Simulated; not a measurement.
Reactions of CH8BClSi2 (`CB[SiH]([SiH3])Cl`).

Gas-phase electronic energies from the program, PBE0-D4/def2-TZVP geometries. CCSD(T)/CBS is the MP2 limit (def2-TZVPP, def2-QZVPP) plus CCSD(T) − MP2 in def2-TZVPP, frozen cores. This one scheme is used for every species. Double bonds are as drawn, so ΔE can hold a change between cis and trans. DFT in def2-TZVPP. Each species was taken in one conformer, which may not be the lowest. Close contacts that the SMILES don't draw, and that count in the energies: H···Al 1.95 Å in `CB[NH][AlH2]`.

```json
{"reaction": "`CB[SiH]([SiH3])Cl` + H₂O → `O[SiH]([SiH3])Cl` + `BC`", "CCSD(T)/CBS(def2) (kJ/mol)": "-101"}
{"reaction": "`CB[SiH]([SiH3])Cl` + `CB(C)N` → `CB(N)C[SiH3]` + `CB[SiH2]Cl`", "CCSD(T)/CBS(def2) (kJ/mol)": "4"}
{"reaction": "`CB[SiH]([SiH3])Cl` + `C=NCF` → `C=N[SiH]([SiH3])Cl` + `CBCF`", "CCSD(T)/CBS(def2) (kJ/mol)": "-85"}
{"reaction": "`CB[SiH]([SiH3])Cl` + `BOC` → `CBBOC` + `[SiH3][SiH2]Cl`", "CCSD(T)/CBS(def2) (kJ/mol)": "22"}
{"reaction": "`CB[SiH]([SiH3])Cl` + `BS` → `BSBC` + `[SiH3][SiH2]Cl`", "CCSD(T)/CBS(def2) (kJ/mol)": "-80"}
{"reaction": "`CB[SiH]([SiH3])Cl` + `[AlH2]/[CH]=C/Cl` → `CB/C=C/Cl` + `[AlH2][SiH]([SiH3])Cl`", "CCSD(T)/CBS(def2) (kJ/mol)": "?"}
{"reaction": "`CB[SiH]([SiH3])Cl` + `B1C[SiH2]1` → `[SiH3]B1C[SiH2]1` + `CB[SiH2]Cl`", "CCSD(T)/CBS(def2) (kJ/mol)": "7"}
{"reaction": "`CB[SiH]([SiH3])Cl` + `[NH2][AlH2]` → `CB[NH][AlH2]` + `[SiH3][SiH2]Cl`", "CCSD(T)/CBS(def2) (kJ/mol)": "?"}
{"reaction": "`CB[SiH]([SiH3])Cl` + CH₃NH₂ → `CN[SiH]([SiH3])Cl` + `BC`", "CCSD(T)/CBS(def2) (kJ/mol)": "?"}
{"reaction": "`CB[SiH]([SiH3])Cl` + `O=C[SiH2][SiH3]` → `O=C[SiH2][SiH2][SiH3]` + `CB[SiH2]Cl`", "CCSD(T)/CBS(def2) (kJ/mol)": "-2"}
```

**Question.** Fill in the missing values. (An estimate is asked.)

**Answer.** The calculation gave: `CB[SiH]([SiH3])Cl` + `[AlH2]/[CH]=C/Cl` → `CB/C=C/Cl` + `[AlH2][SiH]([SiH3])Cl`: -27.3 kJ/mol; `CB[SiH]([SiH3])Cl` + `[NH2][AlH2]` → `CB[NH][AlH2]` + `[SiH3][SiH2]Cl`: -126.9 kJ/mol; `CB[SiH]([SiH3])Cl` + CH₃NH₂ → `CN[SiH]([SiH3])Cl` + `BC`: -71.4 kJ/mol.

Largest T1 diagnostic: 0.016, for `O=C[SiH2][SiH3]`.

Wall times of runs on species here (3 to 15 atoms): PBE0-D4/def2-TZVPP single point (26 runs), 0.2 to 6.5 s each; MP2/def2-QZVPP single point (22 runs), 4.9 to 56 s each; PBE0-D4/def2-TZVP relaxation (26 runs), 0.8 s to 3.1 min each; PBE0-D4/def2-TZVP vibrational analysis (22 runs), 0.8 s to 6.6 min each. They ran on 2 to 4 threads of various AMD EPYC, Arm Neoverse and Intel Xeon processors (where recorded). Some hosts were shared, and the program was a development build.
